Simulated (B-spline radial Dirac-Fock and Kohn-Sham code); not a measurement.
## X-ray lines that fill the 2s vacancy in At³⁺

System: At³⁺, configuration [Xe] 4f14 5d10 6s2 6p2.

Model: independent-particle rates on relativistic LDA orbitals of the hole state (multipoles up to L = 3, Coulomb Auger matrix elements, transition energies from Dirac-Fock). Program: a B-spline atomic structure program.

```csv
line,multipole,energy (eV),width (meV),share (%)
L1-L2,E1,710.8,0.248,0.0152
L1-L3,E1,3280.8,60.2,3.68
Lβ4 (L1-M2),E1,13486.8,556,34.0
Lβ3 (L1-M3),E1,14071.9,574,35.1
L1-M4,E2,14584.6,21.8,1.33
L1-M5,E2,14705.7,32.6,1.99
Lγ2 (L1-N2),E1,16582.5,145,8.86
Lγ3 (L1-N3),E1,16729.8,165,10.1
L1-N4,E2,16956.8,3.37,0.206
L1-N5,E2,16984.2,5.36,0.328
L1-O2,E1,17341.5,31.2,1.91
Lγ4 (L1-O3),E1,17371.2,35.5,2.17
L1-O4,E2,17448.1,0.490,0.0300
L1-O5,E2,17452.1,0.783,0.0479
L1-P2,E1,17488.4,1.69,0.103
L1-P3,E1,17492.6,1.95,0.119
```

The listed lines hold 100.0 % of the radiative rate. The radiative width is 1.63 eV in the length form and 1.65 eV in the velocity form; the two differ because the transition energies are not eigenvalue differences of the potential that gave the orbitals.

Values without a named source are computed, but for edge energies of neutral atoms, which are taken from tables.
